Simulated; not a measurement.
Reactions of `FCC[SiH2]Cl`.

Isolated molecules relaxed with PBE0-D4/def2-TZVP; ΔE leaves out vibrations. CBS: MP2 limit from def2 TZ/QZ plus the TZ coupled-cluster correction, frozen cores. This one scheme is used for every species. Functionals use def2-TZVPP. Each species was taken in one conformer, which may not be the lowest.

```tsv
reaction	r2SCAN-D4 (kcal/mol)	ωB97X-V (kcal/mol)	PBE0-D4 (kcal/mol)	HF/CBS(def2) (kcal/mol)
`FCC[SiH2]Cl` + `CO[SiH2]N` → `CO[SiH2]N[SiH2]Cl` + `CCF`	-18.0	-17.7	-17.4	-20.3
`FCC[SiH2]Cl` + `C=CN(C)[SiH2]Cl` → `C=CN([SiH2]Cl)[SiH2]Cl` + `CCCF`	-18.4	-18.5	-18.0	-20.1
`FCC[SiH2]Cl` + H₂ → `C[SiH2]Cl` + fluoromethane	-13.0	-13.1	-13.4	-18.9
`FCC[SiH2]Cl` + `OCF` → `FCOCF` + `C[SiH2]Cl`	-0.4	0.0	0.9	-1.7
```

Task: Give the CCSD(T)/CBS values in the same order. (Best estimate.)

Result: The calculation gave: -18.3, -19.9, -13.2, 1.3 kcal/mol.

Largest T1 diagnostic: 0.012, for `FCOCF`.

Wall-clock times of runs on species here: PBE0-D4/def2-TZVP vibrational analysis (9 runs), 0.15 s to 2 min each. They ran on 2 to 4 threads of Intel Xeon Platinum 8175M (where recorded), plus one NVIDIA H100 GPU for 2 of the runs. Some shared hosts and GPUs; development build.
